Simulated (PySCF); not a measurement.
C2H8AlClO, neutral, multiplicity 1. Atoms are numbered in the order given.

```xyz
13

Al    -0.3435     0.3837     1.0426
H      0.8907     0.2215     2.0552
H     -1.8269    -0.0570     1.4582
Cl    -0.1767     2.0727    -0.2987
C      1.1573    -0.9921    -1.1599
O      0.0339    -1.0885    -0.2673
C     -0.3110    -2.4291     0.1076
H      0.9441    -1.5742    -2.0795
H      1.2669     0.0804    -1.4043
H      2.0767    -1.3750    -0.6677
H      0.5256    -2.9110     0.6574
H     -0.5544    -3.0163    -0.8015
H     -1.2021    -2.3580     0.7587
```
Charge 0, spin multiplicity 1.

Geometry optimised at PBE-D3(BJ)/def2-SVP. The structure was generated by enumeration; whether it is a known compound was not checked.

Calculation: PBE-D3(BJ)/def2-SVP (PySCF).

Frequencies are harmonic and unscaled.

Computed normal modes with their intensities:
```csv
mode,ν (cm⁻¹),IR (km/mol),moving atoms (share of kinetic energy)
1,44,0.7,"C 38 %, H 26 %, Al 18 %, Cl 15 %"
2,90,0.9,"H 44 %, O 27 %, Al 12 %, C 9 %, Cl 9 %"
3,146,4.1,"Cl 36 %, C 24 %, H 18 %, O 13 %, Al 9 %"
4,202,0.1,H 93 %
5,213,2.0,"C 39 %, H 28 %, O 19 %, Cl 10 %"
6,245,0.9,"H 77 %, O 11 %, C 8 %"
7,305,14.8,"Al 41 %, C 27 %, H 19 %, O 13 %"
8,459,31.8,"O 31 %, H 30 %, C 26 %, Al 12 %"
9,480,36.3,"Al 50 %, Cl 41 %"
10,500,12.0,H 89 %
11,511,66.4,"H 83 %, Al 13 %"
12,692,385.0,H 90 %
13,758,238.0,H 93 %
14,908,59.0,"C 53 %, O 26 %, H 20 %"
15,1071,64.6,"H 40 %, C 37 %, O 23 %"
16,1118,2.8,"H 80 %, C 19 %"
17,1139,63.2,"H 43 %, O 30 %, C 27 %"
18,1156,5.0,"H 72 %, C 18 %, O 10 %"
19,1230,1.8,"H 58 %, C 25 %, O 17 %"
20,1387,6.1,H 90 %
21,1405,3.2,"H 92 %, C 8 %"
22,1409,10.4,H 96 %
23,1412,10.9,H 95 %
24,1422,18.0,H 96 %
25,1440,6.8,H 93 %
26,1853,208.1,H 96 %
27,1863,178.8,H 97 %
28,2957,19.1,H 98 %
29,2961,42.0,H 97 %
30,3052,27.7,"H 90 %, C 10 %"
31,3059,3.0,"H 90 %, C 10 %"
32,3101,0.2,"H 90 %, C 10 %"
33,3105,2.1,"H 90 %, C 10 %"
```
